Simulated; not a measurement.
```yaml
crystal:
  periodic: [false, false, false]
  atoms:
    - {symbol: C, position_ang: [-0.010160, 1.452326, 0.562374]}
    - {symbol: C, position_ang: [-0.126288, 0.675764, 0.325884]}
    - {symbol: N, position_ang: [-0.101278, -0.033919, -0.047831]}
    - {symbol: C, position_ang: [-0.372286, -0.651596, 0.416248]}
    - {symbol: Si, position_ang: [0.612908, -0.192888, -0.873300]}
    - {symbol: H, position_ang: [-0.080323, 2.216820, 0.801750]}
    - {symbol: H, position_ang: [-0.212838, -0.771340, 1.144191]}
    - {symbol: H, position_ang: [-0.429942, -1.433625, 0.162573]}
    - {symbol: H, position_ang: [-1.243096, -0.475515, 0.570908]}
    - {symbol: H, position_ang: [0.516133, 0.466582, -1.564560]}
    - {symbol: H, position_ang: [0.288878, -1.131167, -1.117127]}
    - {symbol: H, position_ang: [1.721612, -0.317819, -0.588739]}
basis:
  gaussian: {orbitals: 6-31G}
total_charge: -1
magnetization: {spin_polarized: true, initial_magnetization: 1}
hamiltonian: {xc: {name: revPBE}, dispersion: d3bjatm}
```

```sh
$ dft run in.yaml --threads 4 --pin off --events-out ev --progress --plain --max-ram 10444MiB
```

Output, abridged:

```
Functional definition: revPBE
877 factors; integrals over basis functions are off by at most 1.4e-4 eV
mean field evaluation 1: about -12423.0398 eV, gradient 8.3e1 eV
mean field evaluation 2: about -12307.4358 eV, gradient 1.8e2 eV
mean field evaluation 4: about -12453.6945 eV, gradient 9.1e0 eV
mean field evaluation 8: about -12454.4188 eV, gradient 2.9e-1 eV
mean field evaluation 16: about -12454.4195 eV, gradient 6.2e-5 eV
a density is far from that of the atoms, so the factors are made again for it
972 factors; integrals over basis functions are off by at most 9.7e-5 eV
mean field -12454.41920892 eV, -457.6914640194 hartree, gradient 1.3e-5 eV, S^2 0.750946; 0 other end points of the search recorded, 0 dependent functions left out
reference -12454.41925950 eV, -457.6914658781 hartree; 24, 23 occupied and 39, 40 virtual orbitals, 972 factors
Total energy: -12455.26287321 eV, -457.7224681100 hartree
```

**Question.** Something in this input is off. What?

**Answer.** The geometry is squeezed to about two thirds of its size. The calculation finished and met its thresholds. The result belongs to that input, not to the molecule as meant.
